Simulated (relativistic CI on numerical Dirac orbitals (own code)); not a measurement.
**Radial parameters of Lr⁴⁺**

Calculated at this level of theory: Dirac-Coulomb-Breit CI, orbitals from a KLI potential per configuration, model QED (radiative potential, 1s self-energy scaled to tabulated hydrogen-like ionisation energies), valence Slater integrals scaled by 0.85, P86 correlation energy added to each configuration (own radial code, finite nucleus).

Slater integrals F^k, G^k are unscaled and averaged over j, outside the closed core [Xe] 4f14 5d10 6s2; ζ comes from projecting the Hamiltonian with its Breit term on Σ l·s of the shell.

- 5f¹³6p⁶: ζ(5f) = 5934.1 cm⁻¹; <r>(5f) = 0.9557, <r^2>(5f) = 1.089 (bohr units).
- 5f¹²6p⁶6d: F^2(5f,5f) = 106960, F^4(5f,5f) = 70462, F^6(5f,5f) = 51988, ζ(5f) = 6193.1, F^2(5f,6d) = 38946, F^4(5f,6d) = 20158, G^1(5f,6d) = 17303, G^3(5f,6d) = 14288, G^5(5f,6d) = 11162, ζ(6d) = 4158.5 cm⁻¹; <r>(5f) = 0.936, <r^2>(5f) = 1.038, <r>(6d) = 1.991, <r^2>(6d) = 4.477 (bohr units).
- 5f¹⁴6p⁵: ζ(6p) = 108730 cm⁻¹; <r>(6p) = 1.437, <r^2>(6p) = 2.327 (bohr units).

In this model ζ of a weakly bound d, f or g electron outside closed shells comes out too small, for d by up to a factor of two or three and at times with the wrong sign; that of an outer p electron is too small as well.

Averages of the first 10 configurations, taken without configuration mixing, which lowers the lowest level and can move excited configurations by several eV; other configurations of the list can lie among them:

```json
{"Configuration": "5f¹³6p⁶", "Parity": "odd", "States": "14", "Average energy above the lowest level (eV)": "1.2"}
{"Configuration": "5f¹²6p⁶6d", "Parity": "even", "States": "910", "Average energy above the lowest level (eV)": "20.6"}
{"Configuration": "5f¹⁴6p⁵", "Parity": "odd", "States": "6", "Average energy above the lowest level (eV)": "21.7"}
{"Configuration": "5f¹²6p⁶7s", "Parity": "even", "States": "182", "Average energy above the lowest level (eV)": "22.8"}
{"Configuration": "5f¹³6p⁵6d", "Parity": "even", "States": "840", "Average energy above the lowest level (eV)": "39.1"}
{"Configuration": "5f¹²6p⁶5g", "Parity": "even", "States": "1638", "Average energy above the lowest level (eV)": "50.3"}
{"Configuration": "5f¹²6p⁶7p", "Parity": "odd", "States": "546", "Average energy above the lowest level (eV)": "32.2"}
{"Configuration": "5f¹³6p⁵6f", "Parity": "odd", "States": "1176", "Average energy above the lowest level (eV)": "60.5"}
{"Configuration": "5f¹³6p⁵7s", "Parity": "even", "States": "168", "Average energy above the lowest level (eV)": "40.8"}
{"Configuration": "5f¹²6p⁶8s", "Parity": "even", "States": "182", "Average energy above the lowest level (eV)": "41.7"}
```

Time and hardware: the calculation behind this needed 3.6 s on one thread of Arm Neoverse N1. The host was shared, so the time is rough.
